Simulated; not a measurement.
Reaction (cleavage of the Sb–B bond): `O[B](O)[SbH2]` + `C#CO` → `C#C[O][SbH2]` + `OBO`

Isolated molecules relaxed with PBE0-D4/def2-TZVP; ΔE leaves out vibrations. CBS: MP2 limit from def2 TZ/QZ plus the TZ coupled-cluster correction, frozen cores. This one scheme is used for every species. Elements past krypton have def2 core potentials. For Sb outer-core shells are correlated without core-valence functions, which leaves a few kJ/mol of doubt a bond. Each species was taken in one conformer, which may not be the lowest.

`O[B](O)[SbH2]`:

```xyz
8

O     1.089    0.259    1.087
B     0.141   -0.273    0.270
O     0.175   -1.530   -0.248
Sb   -1.696    0.977   -0.148
H     1.835   -0.314    1.292
H     0.943   -2.061   -0.012
H    -0.778    2.384   -0.441
H    -1.709    0.559   -1.801
```

`C#CO`:

```xyz
5

C    -0.602    0.723    0.595
C     0.102   -0.107    0.094
O     0.888   -1.029   -0.380
H    -1.228    1.460    1.034
H     0.839   -1.046   -1.343
```

`C#C[O][SbH2]`:

Cartesian coordinates in Å:
```
C 1.458 -1.012 0.532
C 0.368 -0.559 0.764
O -0.794 -0.085 1.028
Sb -1.737 1.063 -0.339
H 2.420 -1.422 0.348
H -0.345 1.998 -0.688
H -1.370 0.018 -1.645
```

`OBO`:

Z-matrix (Å, degrees):
```
B
O 1 1.353
O 1 1.364 2 119.3
H 1 1.198 2 118.4 3 180.0
H 2 0.963 1 112.3 3 0.0
H 3 0.958 1 113.2 2 180.0
```

| species | MP2/CBS(def2) energy (Eh) |
| --- | --- |
| `O[B](O)[SbH2]` | -417.60940 |
| `C#CO` | -152.34939 |
| `C#C[O][SbH2]` | -392.95200 |
| `OBO` | -177.01919 |

**Question.** Work out ΔE.

**Answer.** ΔE = (-392.95200) + (-177.01919) − (-417.60940) − (-152.34939) = -0.01240 Eh = -7.8 kcal/mol. CCSD(T)/CBS gives -7.5 kcal/mol.

Largest T1 diagnostic among the species: 0.015.

From PBE to PBE0 (25 % exact exchange), in def2-TZVPP and without D4, ΔE moves by +1.1 kcal/mol. In def2-TZVPP, CCSD(T) changes the Hartree–Fock value by +3.5 kcal/mol (the triples alone add +0.1 kcal/mol) and MP2 changes it by +3.3 kcal/mol.

Wall times of runs on species here (5 to 8 atoms): PBE0-D4/def2-TZVPP single point (4 runs), 0.45 to 4.9 s each; PBE0-D4/def2-TZVP relaxation (4 runs), 3.5 to 47 s each; CCSD(T)/def2-TZVPP single point (4 runs), 2.7 s to 2.6 min each; PBE0-D4/def2-TZVP vibrational analysis (3 runs), 10 s to 2.2 min each. They ran on 2 to 4 threads of various AMD EPYC and Arm Neoverse processors. The hosts were shared, and the program was a development build.
